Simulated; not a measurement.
A set of 12 reactions (group exchange), with CCSD(T)/CBS values in kJ/mol:

```json
{"reaction": "`NCC[CH2][AlH2]` + `[CH3][AlH][OH]` → `[CH3][Al]([OH])[AlH2]` + `CCCN`", "ΔE": "-13.3"}
{"reaction": "`[OH][Al]([OH])[SeH]` + `O[SiH]1CN1` → `O[Si]1([SeH])CN1` + `[OH][AlH][OH]`", "ΔE": "55.2"}
{"reaction": "`[GaH2][GeH3]` + `FC1CC1` → `F[C@H]1C[C@@H]1[GeH3]` + `[GaH3]`", "ΔE": "50.4"}
{"reaction": "`ClB(Cl)[SiH2][GeH3]` + `[F][GeH2][Cl]` → `[F][GeH]([Cl])[GeH3]` + `[SiH3]B(Cl)Cl`", "ΔE": "-7.1"}
{"reaction": "`N[SiH2]CS[SiH3]` + BH₃ → `B[SiH2]CS[SiH3]` + NH₃", "ΔE": "71.3"}
{"reaction": "`CCCC(C(C)=O)C(C)=O` + CH₄ → `CC(=O)C(C)C(C)=O` + `CCC`", "ΔE": "8.6"}
{"reaction": "`CN[SiH2]CN` + `[NH2][InH][Cl]` → `[CH3][In]([NH2])[Cl]` + `NC[SiH2]N`", "ΔE": "-76.7"}
{"reaction": "`[TeH][Al]1[CH2][O]1` + `C/C=N/CF` → `C/C=N\\C[TeH]` + `[F][Al]1[CH2][O]1`", "ΔE": "-83.6"}
{"reaction": "`CB([SiH3])Cl` + `C=C[SiH3]` → `C=C([SiH3])[SiH3]` + `CBCl`", "ΔE": "-23.7"}
{"reaction": "`O[SiH2]N[SiH2][AlH2]` + `C#C` → `C#C[SiH2]O` + `N[SiH2][AlH2]`", "ΔE": "35.9"}
{"reaction": "`C[C](=N)[GeH3]` + `C[SeH]` → `CC(=N)C[SeH]` + GeH₄", "ΔE": "-1.6"}
{"reaction": "`O[SiH2]N[SiH2][AlH2]` + `[CH2]1[S][GaH]1` → `O[SiH2][Ga]1[CH2][S]1` + `N[SiH2][AlH2]`", "ΔE": "48.9"}
```

Isolated molecules relaxed with PBE0-D4/def2-TZVP; ΔE leaves out vibrations. CBS: MP2 limit from def2 TZ/QZ plus the TZ coupled-cluster correction, frozen cores. This one scheme is used for every species. Double bonds are as drawn, so ΔE can hold a change between cis and trans. DFT in def2-TZVPP. B3LYP here is the variant with VWN-RPA as its local correlation; programs differ in this. def2 core potentials past Kr. For Ga, Ge, In, Se, Te outer-core shells are correlated without core-valence functions, which leaves a few kJ/mol of doubt a bond. Scalar relativity is left out up to krypton. One conformer a species, not always the lowest.

Task: Give the mean, mean absolute and largest difference (level minus CCSD(T)/CBS, kJ/mol) for: PBE-D4, B3LYP-D4, ωB97X-V, ωB97M-V, B2PLYP, PBE0, B3LYP, HF/def2-TZVPP, MP2/def2-TZVPP, CCSD/def2-TZVPP, CCSD(T)/def2-TZVPP, HF/def2-QZVPP, MP2/CBS(def2), CCSD/CBS(def2). (An estimate is asked.)

Result: the program gave:
```csv
level,mean,mean absolute,largest
PBE-D4,-0.6,8.2,18.7
B3LYP-D4,1.1,3.4,9.6
ωB97X-V,2.1,3.9,15.7
ωB97M-V,2.9,4.7,14.8
B2PLYP,0.7,3.2,8.8
PBE0,0.5,8.2,27.4
B3LYP,0.6,6.6,18.1
HF/def2-TZVPP,4.8,11.5,35.9
MP2/def2-TZVPP,-0.1,5.4,9.8
CCSD/def2-TZVPP,1.3,2.5,8.2
CCSD(T)/def2-TZVPP,0.8,1.7,5.5
HF/def2-QZVPP,4.6,11.4,33.0
MP2/CBS(def2),-0.9,5.3,-13.3
CCSD/CBS(def2),0.5,1.5,2.6
```

The largest T1 diagnostic in the set is 0.015, for `O[SiH2][Ga]1[CH2][S]1` (customary mark 0.02).

CCSD(T)/CBS is a level of theory with its own doubt, and the functionals carry their triple-zeta basis error, so these figures describe this set and don't rank the functionals.

Wall times of runs on species here (4 to 24 atoms): PBE-D4/def2-TZVPP single point (46 runs), 0.3 to 17 s each on 2 to 4 threads, plus one NVIDIA H100 GPU for 4 of the runs; B3LYP-D4/def2-TZVPP single point (46 runs), 0.4 to 28 s each on 2 to 4 threads, plus one NVIDIA H100 GPU for 4 of the runs; wB97X-V/def2-TZVPP single point (46 runs), 0.75 to 32 s each on 2 to 4 threads, plus one NVIDIA H100 GPU for 4 of the runs; CCSD(T)/def2-QZVPP single point (7 runs), 4.6 to 33 s each on 2 to 4 threads; PBE0-D4/def2-TZVP relaxation (46 runs), 0.85 s to 4.2 min each on 2 to 4 threads, plus one NVIDIA H100 GPU for 4 of the runs; PBE0-D4/def2-TZVP vibrational analysis (33 runs), 1.7 s to 7.9 min each on 2 to 4 threads. They ran on various AMD EPYC, Arm Neoverse and Intel Xeon processors (where recorded). Some hosts and some GPUs were shared with other jobs. The program was a development build.
